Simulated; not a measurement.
Results of a calculation; reference values are marked as such.
All-electron atom: Mt in [Rn] 5f14 6d7 7s2 (a chosen configuration; the ground configuration is not known). Level of theory: scalar-relativistic Kohn-Sham, r2SCAN, spin-unpolarised, spherical densities, finite nucleus; meta-GGA in the generalised Kohn-Sham scheme; Fermi nuclear charge, rms radius 6.02 fm (estimated from 0.836 A^(1/3) + 0.57 fm) (a radial shooting solver on a logarithmic mesh with Libxc functionals).

Normalised radial functions P(r) = r R(r), r in bohr:

```
   r/bohr * 5d, o 6d (the largest magnitude, 1.49, reaches the edge; | marks zero, & curves that meet)
 0.001178                             &
 0.001609                             &
 0.002198                             &
 0.003003                             &
 0.004102                             &
 0.005604                             &
 0.007656                             &
  0.01046                             o*
   0.0144                             o*
  0.01968                             |o*
  0.02688                             |o  *
  0.03673                             | o    *
  0.05018                             |  o      *
  0.06855                             |  o       *
  0.09365                             | o     *
   0.1279                            *o
   0.1748                *        o   |
   0.2388              *          o   |
   0.3262                             *o
   0.4457                             |     o             *
   0.6088                             |    o                     *
   0.8318                          o  |                 *
    1.136                 o           |      *
    1.552               o             |*
    2.121                 o           *
    2.897                     o       *
    3.958                         o   *
    5.407                            o*
    7.387                             &
```

5d: eigenvalue -235.39 eV, 2 radial nodes at r = 0.124, 0.327 bohr, <r> = 0.625 bohr, 90 % of the charge inside 0.902 bohr. 6d: eigenvalue -6.056 eV, 3 radial nodes at r = 0.123, 0.315, 0.752 bohr, <r> = 1.98 bohr, 90 % of the charge inside 3.07 bohr.

Timing: the run behind this took 0.16 s on one thread (processor not recorded).
